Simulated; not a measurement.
C₃H₉AuF₃P⁺, that is AuMe3(PF3) with one electron fewer. Charge 1, multiplicity 2. Geometry PBE-D4/def2-SVP, that of the neutral singlet.

```xyz
17

Au    0.033    0.020    0.102
C    -1.800   -1.064   -0.268
H    -1.557   -2.123   -0.498
H    -2.398   -0.652   -1.106
H    -2.422   -1.036    0.647
C    -0.214   -0.357    2.125
H     0.714   -0.133    2.681
H    -0.506   -1.416    2.253
H    -1.036    0.298    2.475
C     1.840    1.063    0.582
H     2.566    0.340    1.006
H     1.617    1.830    1.350
H     2.305    1.560   -0.292
P     0.198    0.358   -2.194
F     1.377    1.221   -2.854
F    -1.047    1.054   -2.922
F     0.329   -0.963   -3.086
```

In the def2 sets Au takes a core potential; there is no spin–orbit coupling.

(1) Estimate the α-spin orbital energies around the gap (eV) with PBE-D4/def2-TZVP, r2SCAN-D4/def2-TZVP, PBE0-D4/def2-TZVP.

## Answers

(1) 
```tsv
orbital	PBE-D4/def2-TZVP	r2SCAN-D4/def2-TZVP	PBE0-D4/def2-TZVP
HOMO−5	-13.65	-13.96	-15.19
HOMO−4	-13.40	-13.71	-14.95
HOMO−3	-13.34	-13.67	-14.87
HOMO−2	-13.31	-13.63	-14.85
HOMO−1	-12.33	-12.76	-13.63
HOMO	-12.13	-12.31	-13.21
LUMO	-7.09	-6.97	-6.22
LUMO+1	-6.79	-6.60	-5.97
LUMO+2	-6.14	-5.92	-5.19
LUMO+3	-4.34	-3.88	-3.41
LUMO+4	-3.80	-3.18	-2.85
LUMO+5	-3.58	-3.12	-2.74
β HOMO	-12.07	-12.24	-13.11
β LUMO	-11.16	-10.80	-10.26
```

Wall time of the runs with 17 atoms in the input: PBE-D4/def2-TZVP single point, 17 s; r2SCAN-D4/def2-TZVP single point, 36 s; PBE0-D4/def2-TZVP single point, 51 s. They ran on 4 threads of Arm Neoverse N1. Launch command: `dft run in.yaml --threads 4 --pin off --events-out ev --progress --plain --max-ram 4787MiB`. Each time covers all that its run computed. The hosts were shared with other jobs. The program was a development build.
